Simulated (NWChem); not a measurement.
Species: AlAsH$_{3}$F$_{3}$; SMILES of its parts [AsH3].[F][Al]([F])[F]

```xyz
8

Al     0.0000     0.0000     1.1703
F     -0.1010     1.6563     1.4109
F      1.4849    -0.7407     1.4109
F     -1.3839    -0.9156     1.4109
As     0.0000     0.0000    -1.4187
H      1.1048     0.7325    -2.1635
H     -1.1868     0.5905    -2.1635
H      0.0820    -1.3230    -2.1635
```
Atoms are numbered in this order, from 1.

All runs: NWChem. Pople sets run with spherical d functions. Medium grid unless said otherwise, to which SCAN and Minnesota functionals are sensitive. Coordinates come from a PBE-D3(BJ)/def2-SVP optimisation. Hybrids' shares of exact exchange are those that their runs print; pure functionals count as 0. The functionals differ in more than this share.

```csv
row,share of exact exchange,highest occupied level (eV)
PBE/6-31G*,0.00,-7.95
M06-L/6-31G*,0.00,-8.26
TPSSh/6-31G*,0.10,withheld
B3LYP/6-31G*,0.20,-9.22
B97-2/6-31G*,0.21,-9.24
PBE0/6-31G*,0.25,-9.49
MN15/6-31G*,0.44,-10.12
```

Q: Fit a straight line of the last column on the one before it, predict the withheld value, and compare with the run.

A: 
1. Means of the 6 shown rows: x = 0.183, y = -9.047. Slope Σ(x − x̄)(y − ȳ)/Σ(x − x̄)² = -0.6584/0.1385 = -4.752; intercept -8.175.
2. The shown rows scatter about the line by 0.135 (root mean square); the largest residual is +0.23, at PBE/6-31G*.
3. At x = 0.10 (TPSSh/6-31G*; inside the shown range) the line gives -8.65.
4. The run gives -8.74, -0.09 from the line, 0.7 times the scatter.
